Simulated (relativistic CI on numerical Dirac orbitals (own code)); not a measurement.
Radial Dirac CI calculation of Re XXX.

Command:

```sh
python run_levels.py task.json out
```

Input:

```
atom Re  Z=75  charge=29  electrons=46
nucleus A=187  rms_radius_fm=53.6980
hamiltonian dirac-coulomb  breit=on  qed=on  c_scale=1
orbitals kli  potential=per-configuration
slater_scale 1
correlation none
mixing on
grid step=0.0125 r_max=5
scf mixing=0.4 start=green max_iterations=65 tolerance=2e-08 node_fill=0.05
configurations
  [Kr] 4d10
  [Kr] 4d9 4f
  [Ar] 3d10 4s2 4p5 4d10 4f
end
```

Output:

```
SCF 1: [Kr] 4d10
 iter      energy (Ha)   residual   last orbital (Ha)
    1    -15970.904690   6.79e+00    -76.37263
    2    -16135.183820   3.58e+00    -59.30637
    3    -16194.670207   2.35e-01    -44.00558
    4    -16194.946164   1.38e-01    -44.59845
    5    -16195.015519   6.55e-03    -43.95316
    6    -16195.015717   6.03e-04    -43.93672
    7    -16195.015730   8.07e-05    -43.93204
    8    -16195.015733   1.62e-05    -43.93227
    9    -16195.015734   2.53e-06    -43.93237
   10    -16195.015734   1.43e-08    -43.93236
SCF 2: [Kr] 4d9 4f
 iter      energy (Ha)   residual   last orbital (Ha)
    1    -15960.719728   6.80e+00    -69.79302
    2    -16126.896649   3.59e+00    -51.71353
    3    -16186.713838   2.46e-01    -36.31688
    4    -16187.019066   1.55e-01    -36.93982
    5    -16187.110884   7.90e-03    -36.27001
    6    -16187.111100   5.13e-04    -36.24461
    7    -16187.111119   1.89e-04    -36.24010
    8    -16187.111125   3.37e-06    -36.24100
    9    -16187.111125   2.54e-06    -36.24099
   10    -16187.111125   1.77e-09    -36.24098
SCF 3: [Ar] 3d10 4s2 4p5 4d10 4f
 iter      energy (Ha)   residual   last orbital (Ha)
    1    -15950.845933   6.81e+00    -69.79302
    2    -16118.420151   3.58e+00    -51.70131
    3    -16178.503672   2.48e-01    -36.34804
    4    -16178.818804   1.56e-01    -36.98267
    5    -16178.911916   7.82e-03    -36.30661
    6    -16178.912152   1.72e-03    -36.28674
    7    -16178.912169   2.16e-04    -36.27685
    8    -16178.912176   1.86e-06    -36.27780
    9    -16178.912176   1.56e-06    -36.27781
   10    -16178.912176   6.19e-09    -36.27781
orbital energies (Ha): 3p3/2 -124.2335  3d3/2 -109.6574  3d5/2 -107.1492  4s -57.1885  4p1/2 -53.8664  4p3/2 -50.6915  4d3/2 -44.5905  4d5/2 -43.9324
configuration averages (Ha): Dirac-Coulomb, Breit, QED
  4p6 4d10                    -16195.015734   17.565895   10.620323
  4p6 4d9 4f                  -16187.111125   17.540649   10.620245
  4p5 4d10 4f                 -16178.912176   17.503770   10.614899
levels: no., configuration, term, J, E (cm-1), weight
   1 4p6 4d10               1S   0                0.0  1.00
   2 4p6 4d9 4f             3P*  0          1572916.0  1.00
   3 4p6 4d9 4f             3P*  1          1591332.3  0.87
   4 4p6 4d9 4f             3P*  2          1626575.2  0.52
   5 4p6 4d9 4f             3H*  5          1630737.1  0.61
   6 4p6 4d9 4f             3H*  6          1648640.5  1.00
   7 4p6 4d9 4f             3F*  3          1656260.7  0.58
   8 4p6 4d9 4f             1D*  2          1661295.3  0.47
   9 4p6 4d9 4f             3G*  4          1662738.1  0.44
  10 4p6 4d9 4f             3F*  4          1688697.2  0.64
  11 4p6 4d9 4f             3G*  5          1702934.8  0.77
  12 4p6 4d9 4f             3D*  3          1710827.7  0.42
  13 4p6 4d9 4f             3D*  1          1718685.8  0.85
  14 4p6 4d9 4f             3H*  4          1767233.9  0.71
lowest total energy -16166.829515 Ha
end: converged
```

Against the reference input this run has: nuclear radius 53.698 fm. The reference run ends at -16277.365800 Ha with Breit and QED terms. The iteration limit was 65 against 150. With a changed speed of light or nuclear radius the levels are not those of the real ion, and the QED model is not rescaled. This setting is bad on purpose; its numbers may not be properties of the ion.
